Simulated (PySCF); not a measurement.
Job file and geometry (Å, from GFN2-xTB) of an NMR shielding run on SMILES C1[C@H](F)C[C@H]1[Si@@H]([SiH3])[GeH3], C4H13FGeSi2, PySCF 2.14.0, density-fitted response routines, GIAO PBE0/pcSseg-1 NMR shielding, non-relativistic, gas phase; density fitting, a coarse starting grid and PySCF grid level 2 are the driver's defaults:

```
$ OMP_NUM_THREADS=1 python probes_run.py task.json out

{"job": {"kind": "nmr", "xc": "PBE0", "basis": "pcSseg-1"}, "charge": 0, "multiplicity": 1}
F      3.479891     0.580055     0.348453
C      2.120153     0.583621     0.147422
C      1.670086     0.116254    -1.236409
C      0.672769    -0.843151    -0.559071
Si    -1.148378    -0.268995    -0.615384
Si    -2.459692    -1.658755     0.710898
Ge    -1.209786     1.991465     0.046950
C      1.368269    -0.582052     0.790754
H      1.766052     1.578763     0.437860
H      2.474987    -0.393893    -1.762874
H      1.252880     0.886471    -1.884632
H      0.760979    -1.874844    -0.902706
H     -1.505433    -0.300043    -2.047926
H     -2.355602    -3.062552     0.308413
H     -3.872198    -1.282423     0.636338
H     -2.072462    -1.591001     2.123453
H     -2.578112     2.609281     0.018338
H     -0.765926     2.258511     1.458216
H     -0.390403     2.970896    -0.746368
H      0.732547    -0.324435     1.638197
H      2.050458    -1.376233     1.089605
```

Task: Write the output of this run.

Result: 
```
coarse grid: 78400 points
cycle   1  E = -2914.8963640524  dE =  1.594e-03  |g| = 9.594e-01  |ddm| = 4.201e+00
cycle   2  E = -2914.8601428345  dE =  3.622e-02  |g| = 1.025e+00  |ddm| = 1.072e+00
cycle   3  E = -2914.9771104270  dE = -1.170e-01  |g| = 1.185e-01  |ddm| = 6.945e-01
cycle   4  E = -2914.9790925985  dE = -1.982e-03  |g| = 4.712e-02  |ddm| = 1.047e-01
cycle   5  E = -2914.9793934068  dE = -3.008e-04  |g| = 6.841e-03  |ddm| = 3.343e-02
cycle   6  E = -2914.9794019852  dE = -8.578e-06  |g| = 2.417e-03  |ddm| = 9.592e-03
final grid: 163168 points
cycle   7  E = -2914.9793340948  dE =  1.319e-06  |g| = 3.423e-03  |ddm| = 6.898e-03
cycle   8  E = -2914.9793306638  dE =  3.431e-06  |g| = 5.109e-03  |ddm| = 8.506e-03
cycle   9  E = -2914.9793370549  dE = -6.391e-06  |g| = 2.652e-04  |ddm| = 4.914e-03
cycle  10  E = -2914.9793370681  dE = -1.326e-08  |g| = 4.425e-05  |ddm| = 3.139e-04
cycle  11  E = -2914.9793370684  dE = -3.292e-10  |g| = 5.039e-06  |ddm| = 3.310e-05
converged SCF energy = -2914.9793370684

GIAO shielding tensors (ppm)
atom      isotropic    diamagn.    paramagn.     s11        s22        s33       span
  0 F      356.680     467.816    -111.136    307.851    377.519    384.671     76.820
  1 C       98.780     251.728    -152.948     62.270     79.411    154.659     92.389
  2 C      149.670     251.733    -102.062    130.628    142.914    175.468     44.840
  3 C      180.229     253.271     -73.042    169.659    181.410    189.618     19.959
  4 Si     410.533     881.159    -470.626    369.122    392.477    470.000    100.878
  5 Si     466.126     879.953    -413.827    452.907    465.526    479.944     27.037
  6 Ge    1716.853    2758.631   -1041.777   1692.938   1707.752   1749.870     56.933
  7 C      152.552     250.523     -97.971    134.350    145.728    177.578     43.228
  8 H       26.613      31.913      -5.300     20.496     26.259     33.084     12.589
  9 H       28.877      30.173      -1.296     25.855     26.290     34.487      8.632
 10 H       29.337      31.513      -2.176     25.206     29.166     33.639      8.434
 11 H       29.791      32.440      -2.648     24.320     28.725     36.330     12.010
 12 H       27.505      29.492      -1.986     24.102     24.944     33.470      9.368
 13 H       28.216      28.719      -0.503     24.276     25.864     34.510     10.234
 14 H       28.270      28.477      -0.208     24.211     26.171     34.428     10.217
 15 H       28.214      28.973      -0.759     24.620     27.033     32.990      8.370
 16 H       28.609      29.739      -1.130     21.549     22.786     41.492     19.943
 17 H       28.627      30.764      -2.137     22.137     23.655     40.088     17.951
 18 H       28.418      30.426      -2.008     21.322     23.547     40.385     19.063
 19 H       29.525      32.380      -2.855     25.720     29.543     33.312      7.592
 20 H       29.048      30.644      -1.597     25.940     26.772     34.431      8.491
```

Relativistic effects, spin–orbit coupling among them, are left out; they matter for Ge and for the light atoms bonded to it.

Size and cost of the density-fitted run: 239 basis functions, 59 s wall time on 1 thread of an Arm Neoverse V1, shared host; peak memory 1.1 GiB.
